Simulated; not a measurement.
Results of a calculation; reference values are marked as such.
All-electron atom: Pt0.75+ in [Xe] 4f14 5d(up 4.75, down 4.5) (fractional occupations, a model configuration).

Level of theory: scalar-relativistic Kohn-Sham, LDA (Slater exchange, Perdew-Wang correlation), spin-polarised, spherical densities, finite nucleus; Fermi nuclear charge, rms radius 5.427 fm (a radial shooting solver on a logarithmic mesh with Libxc functionals).

Energy parts (hartree):
total: -18399.1883
kinetic: 20504.0142
electron-nucleus: -45705.6003
Hartree: 7146.1713
exchange-correlation: -343.7736

Orbitals (lengths in bohr, moments of r in powers of bohr; r(90%) holds 90 % of the orbital's charge):
[
 {"orbital": "1s up", "occ.": "1", "eigenvalue (hartree)": "-2878.889", "r(90%)": "0.0313", "<1/r>": "93.83"},
 {"orbital": "1s down", "occ.": "1", "eigenvalue (hartree)": "-2878.889", "r(90%)": "0.0313", "<1/r>": "93.83"},
 {"orbital": "2s up", "occ.": "1", "eigenvalue (hartree)": "-505.9968", "r(90%)": "0.112", "<1/r>": "22.00"},
 {"orbital": "2s down", "occ.": "1", "eigenvalue (hartree)": "-505.9962", "r(90%)": "0.112", "<1/r>": "22.00"},
 {"orbital": "2p up", "occ.": "3", "eigenvalue (hartree)": "-438.8828", "r(90%)": "0.106", "<1/r>": "19.66"},
 {"orbital": "2p down", "occ.": "3", "eigenvalue (hartree)": "-438.8823", "r(90%)": "0.106", "<1/r>": "19.66"},
 {"orbital": "3s up", "occ.": "1", "eigenvalue (hartree)": "-118.9945", "r(90%)": "0.275", "<1/r>": "8.153"},
 {"orbital": "3s down", "occ.": "1", "eigenvalue (hartree)": "-118.9942", "r(90%)": "0.275", "<1/r>": "8.153"},
 {"orbital": "3p up", "occ.": "3", "eigenvalue (hartree)": "-99.43998", "r(90%)": "0.282", "<1/r>": "7.461"},
 {"orbital": "3p down", "occ.": "3", "eigenvalue (hartree)": "-99.43969", "r(90%)": "0.282", "<1/r>": "7.461"},
 {"orbital": "3d up", "occ.": "5", "eigenvalue (hartree)": "-78.15130", "r(90%)": "0.264", "<1/r>": "7.030"},
 {"orbital": "3d down", "occ.": "5", "eigenvalue (hartree)": "-78.15087", "r(90%)": "0.264", "<1/r>": "7.030"},
 {"orbital": "4s up", "occ.": "1", "eigenvalue (hartree)": "-25.69893", "r(90%)": "0.596", "<1/r>": "3.492"},
 {"orbital": "4s down", "occ.": "1", "eigenvalue (hartree)": "-25.69835", "r(90%)": "0.596", "<1/r>": "3.492"},
 {"orbital": "4p up", "occ.": "3", "eigenvalue (hartree)": "-19.28065", "r(90%)": "0.642", "<1/r>": "3.157"},
 {"orbital": "4p down", "occ.": "3", "eigenvalue (hartree)": "-19.28006", "r(90%)": "0.642", "<1/r>": "3.157"},
 {"orbital": "4d up", "occ.": "5", "eigenvalue (hartree)": "-11.47145", "r(90%)": "0.700", "<1/r>": "2.826"},
 {"orbital": "4d down", "occ.": "5", "eigenvalue (hartree)": "-11.47076", "r(90%)": "0.700", "<1/r>": "2.826"},
 {"orbital": "5s up", "occ.": "1", "eigenvalue (hartree)": "-3.95402", "r(90%)": "1.36", "<1/r>": "1.420"},
 {"orbital": "5s down", "occ.": "1", "eigenvalue (hartree)": "-3.95017", "r(90%)": "1.36", "<1/r>": "1.421"},
 {"orbital": "4f up", "occ.": "7", "eigenvalue (hartree)": "-2.78861", "r(90%)": "0.834", "<1/r>": "2.390"},
 {"orbital": "4f down", "occ.": "7", "eigenvalue (hartree)": "-2.78762", "r(90%)": "0.833", "<1/r>": "2.390"},
 {"orbital": "5p up", "occ.": "3", "eigenvalue (hartree)": "-2.27228", "r(90%)": "1.61", "<1/r>": "1.200"},
 {"orbital": "5p down", "occ.": "3", "eigenvalue (hartree)": "-2.26766", "r(90%)": "1.61", "<1/r>": "1.201"},
 {"orbital": "5d up", "occ.": "4.75", "eigenvalue (hartree)": "-0.44127", "r(90%)": "2.65", "<1/r>": "0.7935"},
 {"orbital": "5d down", "occ.": "4.5", "eigenvalue (hartree)": "-0.43642", "r(90%)": "2.65", "<1/r>": "0.7927"}
]

The highest occupied level is 5d down at -11.876 eV. Summed over all electrons, <r^2> = 51.00 bohr^2, which gives a Langevin (diamagnetic) susceptibility term of -40.4 x 10^-6 cm^3/mol. The spin density at the nucleus is -1.0526 e/bohr^3 (1s -0.0240, 2s -0.1017, 3s -0.0086, 4s 0.0676, 5s -0.9859).

The run behind this took 0.39 s on one thread (processor not recorded).
